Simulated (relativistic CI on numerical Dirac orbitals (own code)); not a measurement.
## Energy levels of Cf⁵⁸⁺

Method of calculation: Dirac-Coulomb-Breit CI, separate exchange-only KLI orbitals for each configuration, a model potential for QED, unscaled Slater integrals (own radial code, finite nucleus).

Configurations in the expansion (outside the closed core [Ar] 3d10): 4s2 4p6 4d4, 4s2 4p6 4d3 4f, 4s2 4p5 4d5, 4s2 4p5 4d4 4f, 4s 4p6 4d5, 4s 4p6 4d4 4f, 4s2 4p6 4d2 4f 5s, 4s2 4p6 4d3 5s, 4s2 4p6 4d3 5p, 4s2 4p6 4d3 5d, 4s2 4p5 4d4 5s, 4p6 4d5 4f, 4s2 4p6 4d3 5f, 4s 4p6 4d3 4f 5s, 4s2 4p6 4d2 5s 5p, 4s2 4p6 4d3 6s, 4s2 4p6 4d3 6p, 4s2 4p6 4d3 6f, 4s2 4p6 4d3 7p, 4p6 4d6, 4p5 4d7, 4p5 4d6 4f, 4s2 4p6 4d2 5s2, 4s2 4p6 4d 4f 5s2, 4s2 4p5 4d2 4f 5s2, 4s 4p6 4d2 4f 5s2. Double excitations out of closed p, d and f shells are left out; levels of such configurations are missing from the list, as are those of other unlisted configurations, and high levels can miss mixing partners. These lack a partner that the ground configuration has and come out too high: 4s2 4p5 4d4 5s.

The lowest level is 4s2 4p6 4d4 3P_0, with 61 % of that term; Hund's rules for 4s2 4p6 4d4 give 5D with J = 0, of which the calculation keeps J, while another term leads.

```
No.  Configuration  Term  J   E (eV)   %  Next component (%)  jj configuration (%)
  1    4s2 4p6 4d4    3P  0    0.000  61               23 5D          4d3/2^4 (99)
  2    4s2 4p6 4d4    5D  1   74.430  53               46 3P    4d3/2^3 4d5/2 (99)
  3    4s2 4p6 4d4    3F  4   81.948  27               26 1G    4d3/2^3 4d5/2 (99)
  4    4s2 4p6 4d4    5D  2   84.451  24               21 1D    4d3/2^3 4d5/2 (98)
  5    4s2 4p6 4d4    3F  3   86.065  31               20 3G    4d3/2^3 4d5/2 (98)
  6    4s2 4p6 4d4    5D  2  154.111  60               14 3P  4d3/2^2 4d5/2^2 (98)
  7    4s2 4p6 4d4    5D  0  154.557  67               24 1S  4d3/2^2 4d5/2^2 (99)
  8    4s2 4p6 4d4    3H  4  156.385  40               31 5D  4d3/2^2 4d5/2^2 (99)
  9    4s2 4p6 4d4    5D  3  157.371  47               27 3G  4d3/2^2 4d5/2^2 (98)
 10    4s2 4p6 4d4    3H  5  159.593  65               34 3G  4d3/2^2 4d5/2^2 (99)
 11    4s2 4p6 4d4    1I  6  161.583  56               43 3H  4d3/2^2 4d5/2^2 (99)
 12    4s2 4p6 4d4    3D  1  163.285  46               37 3P  4d3/2^2 4d5/2^2 (98)
 13    4s2 4p6 4d4    3F  3  164.515  45               23 3G  4d3/2^2 4d5/2^2 (99)
 14    4s2 4p6 4d4    3G  4  165.444  50               42 1G  4d3/2^2 4d5/2^2 (99)
 15    4s2 4p6 4d4    3F  2  166.647  34               29 3P  4d3/2^2 4d5/2^2 (99)
 16    4s2 4p6 4d4    3F  2  174.958  54               28 3P  4d3/2^2 4d5/2^2 (99)
 17    4s2 4p6 4d4    3F  4  177.455  64               31 1G  4d3/2^2 4d5/2^2 (99)
 18    4s2 4p6 4d4    1D  2  186.112  52               22 3P  4d3/2^2 4d5/2^2 (98)
 19    4s2 4p6 4d4    1S  0  197.642  58               41 3P  4d3/2^2 4d5/2^2 (97)
 20    4s2 4p6 4d4    5D  4  236.607  43               23 3H    4d3/2 4d5/2^3 (99)
 21    4s2 4p6 4d4    3F  3  237.352  38               37 5D    4d3/2 4d5/2^3 (99)
 22    4s2 4p6 4d4    3D  1  240.764  42               30 3P    4d3/2 4d5/2^3 (99)
 23    4s2 4p6 4d4    3G  5  241.467  65               34 3H    4d3/2 4d5/2^3 (99)
 24    4s2 4p6 4d4    3H  6  241.786  56               43 1I    4d3/2 4d5/2^3 (99)
 25    4s2 4p6 4d4    3F  2  246.834  45               35 3P    4d3/2 4d5/2^3 (98)
 26    4s2 4p6 4d4    3D  3  247.850  36               29 1F    4d3/2 4d5/2^3 (99)
 27    4s2 4p6 4d4    1S  0  252.088  64               30 3P    4d3/2 4d5/2^3 (96)
 28    4s2 4p6 4d4    3P  1  257.207  86               11 3D    4d3/2 4d5/2^3 (99)
 29    4s2 4p6 4d4    3F  3  257.295  63               33 1F    4d3/2 4d5/2^3 (99)
 30    4s2 4p6 4d4    1G  4  257.701  60               25 3F    4d3/2 4d5/2^3 (99)
```

Energies count from the lowest computed level. Filled j subshells are mostly left out of the jj labels.

The mean weight of the leading LS term, summed over parents, in these 30 levels is 51 %, and that of the leading jj configuration (from the same eigenvectors) 99 %, so jj coupling describes them better and the LS labels are nominal.

At this charge energies of transitions that change n are usually good to better than 1 %, and those within a shell (Δn = 0) to a few per cent.

LS names give the leading component of a level, which can be under half, so a name can repeat, a term be missing and a line seem to break the LS rules.

Cost: the calculation behind this took 19 s of wall time on one thread of Intel Xeon Platinum 8375C (Ice Lake). The host was shared, so the time is rough.
